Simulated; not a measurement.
Input file:

```yaml
crystal:
  periodic: [false, false, false]
  atoms:
    - { symbol: B, position_ang: [0.053479, -0.208413, 0.258341] }
    - { symbol: Cl, position_ang: [0.108861, 0.783163, 1.859493] }
    - { symbol: H, position_ang: [1.112252, -0.153271, -0.362055] }
    - { symbol: F, position_ang: [-1.08815, 0.033218, -0.47593] }
    - { symbol: "N", position_ang: [-0.086371, -1.754788, 0.816883] }
    - { symbol: H, position_ang: [-0.024184, -2.400623, 0.012694] }
    - { symbol: Si, position_ang: [1.158645, -2.145898, 2.130314] }
    - { symbol: H, position_ang: [1.399725, -3.623229, 1.970922] }
    - { symbol: H, position_ang: [2.406879, -1.385415, 1.843554] }
    - { symbol: H, position_ang: [0.536607, -1.878887, 3.458615] }
    - { symbol: H, position_ang: [-1.048744, -1.846057, 1.186269] }
basis:
  gaussian: { orbitals: def2-SVP }
hamiltonian:
  xc: pbe
  dispersion: d4
neb:
  order_check: false
  images: 7
  f_tol: 0.05
  max_iterations: 60
  final_atoms:
    - { symbol: B, position_ang: [0.26308703, -0.81708474, -0.34116655] }
    - { symbol: Cl, position_ang: [-0.73435378, 0.78397876, 2.76461759] }
    - { symbol: H, position_ang: [1.29466385, -0.17913098, -0.40737572] }
    - { symbol: F, position_ang: [-0.66435883, -0.67047341, -1.29875019] }
    - { symbol: "N", position_ang: [0.01096339, -1.71421629, 0.73607434] }
    - { symbol: H, position_ang: [-0.86129435, -2.25439467, 0.66259158] }
    - { symbol: Si, position_ang: [1.21899372, -2.26915476, 1.93086989] }
    - { symbol: H, position_ang: [1.78906092, -3.59706853, 1.51311763] }
    - { symbol: H, position_ang: [2.29646171, -1.2323759, 1.97802693] }
    - { symbol: H, position_ang: [0.54126225, -2.42641681, 3.25980377] }
    - { symbol: H, position_ang: [-0.62548691, -0.20386267, 1.90129071] }
  initial_path:
    images:
      - { positions_ang: [[0.053479, -0.208413, 0.258341], [0.108861, 0.783163, 1.859493], [1.112252, -0.153271, -0.362055], [-1.08815, 0.033218, -0.47593], [-0.086371, -1.754788, 0.816883], [-0.024184, -2.400623, 0.012694], [1.158645, -2.145898, 2.130314], [1.399725, -3.623229, 1.970922], [2.406879, -1.385415, 1.843554], [0.536607, -1.878887, 3.458615], [-1.048744, -1.846057, 1.186269]] }
      - { positions_ang: [[0.03158834, -0.15861307, 0.19428559], [0.06913626, 0.58281178, 1.94763058], [1.08422687, -0.10836829, -0.41786358], [-1.10906188, 0.01409889, -0.52351151], [-0.04093127, -1.7566137, 0.75746544], [-0.11674373, -2.43401456, 0.02029651], [1.13495804, -2.1496421, 2.11464215], [1.37331361, -3.61776117, 2.01016788], [2.39181678, -1.40544646, 1.88647193], [0.48470999, -1.84320727, 3.40786059], [-0.774014, -1.70344404, 1.3016544]] }
      - { positions_ang: [[0.00969768, -0.10881314, 0.13023018], [0.02941153, 0.38246056, 2.03576816], [1.05620173, -0.06346559, -0.47367216], [-1.12997376, -0.00502022, -0.57109302], [0.00450846, -1.75843941, 0.69804789], [-0.20930346, -2.46740612, 0.02789902], [1.11127107, -2.1533862, 2.09897031], [1.34690222, -3.61229334, 2.04941377], [2.37675457, -1.42547793, 1.92938986], [0.43281297, -1.80752754, 3.35710619], [-0.49928401, -1.56083108, 1.41703981]] }
      - { positions_ang: [[-0.01219299, -0.0590132, 0.06617477], [-0.01031321, 0.18210934, 2.12390575], [1.0281766, -0.01856288, -0.52948074], [-1.15088564, -0.02413933, -0.61867453], [0.0499482, -1.76026511, 0.63863033], [-0.3018632, -2.50079768, 0.03550152], [1.08758411, -2.1571303, 2.08329846], [1.32049082, -3.6068255, 2.08865965], [2.36169235, -1.44550939, 1.97230779], [0.38091596, -1.77184781, 3.30635178], [-0.22455401, -1.41821812, 1.53242521]] }
      - { positions_ang: [[-0.03408365, -0.00921327, 0.00211936], [-0.05003794, -0.01824188, 2.21204333], [1.00015147, 0.02633982, -0.58528932], [-1.17179753, -0.04325844, -0.66625603], [0.09538793, -1.76209082, 0.57921278], [-0.39442293, -2.53418925, 0.04310403], [1.06389715, -2.1608744, 2.06762662], [1.29407943, -3.60135767, 2.12790554], [2.34663014, -1.46554086, 2.01522572], [0.32901895, -1.73616808, 3.25559737], [0.05017599, -1.27560516, 1.64781061]] }
      - { positions_ang: [[0.04020902, -0.21118114, -0.08370212], [-0.2211169, 0.18231328, 2.35018689], [1.07377956, -0.02502788, -0.54081092], [-1.04493785, -0.20006219, -0.82437957], [0.07428179, -1.75012218, 0.61842817], [-0.51114078, -2.4642406, 0.19797592], [1.10267129, -2.18794449, 2.03343744], [1.4178248, -3.60028539, 1.97420856], [2.33408803, -1.40724962, 2.00592602], [0.38207977, -1.90873026, 3.25664897], [-0.11873974, -1.00766954, 1.71118064]] }
      - { positions_ang: [[0.11450169, -0.41314901, -0.1695236], [-0.39219586, 0.38286844, 2.48833046], [1.14740766, -0.07639558, -0.49633252], [-0.91807818, -0.35686593, -0.98250311], [0.05317566, -1.73815355, 0.65764356], [-0.62785864, -2.39429196, 0.35284781], [1.14144544, -2.21501458, 1.99924826], [1.54157017, -3.5992131, 1.82051159], [2.32154592, -1.34895838, 1.99662632], [0.4351406, -2.08129244, 3.25770057], [-0.28765546, -0.73973392, 1.77455066]] }
      - { positions_ang: [[0.18879436, -0.61511688, -0.25534507], [-0.56327482, 0.5834236, 2.62647402], [1.22103575, -0.12776328, -0.45185412], [-0.7912185, -0.51366967, -1.14062665], [0.03206952, -1.72618492, 0.69685895], [-0.74457649, -2.32434331, 0.50771969], [1.18021958, -2.24208467, 1.96505908], [1.66531555, -3.59814081, 1.66681461], [2.30900382, -1.29066714, 1.98732663], [0.48820143, -2.25385463, 3.25875217], [-0.45657119, -0.4717983, 1.83792068]] }
      - { positions_ang: [[0.26308703, -0.81708474, -0.34116655], [-0.73435378, 0.78397876, 2.76461759], [1.29466385, -0.17913098, -0.40737572], [-0.66435883, -0.67047341, -1.29875019], [0.01096339, -1.71421629, 0.73607434], [-0.86129435, -2.25439467, 0.66259158], [1.21899372, -2.26915476, 1.93086989], [1.78906092, -3.59706853, 1.51311763], [2.29646171, -1.2323759, 1.97802693], [0.54126225, -2.42641681, 3.25980377], [-0.62548691, -0.20386267, 1.90129071]] }
```

Run as:

```bash
$ dft run input.yaml --threads 4 --pin off --max-ram 5120MiB --backend cpu --events-out ev --progress --plain --runs-dir out
```

Hardware: 4 threads of AMD EPYC 7R32 (Zen 2), with other jobs on the host.

Problem. Roughly how long does this run take, and how much memory?

Solution. 3.6 min, with a peak of 0.18 GiB, for 33 band iterations.
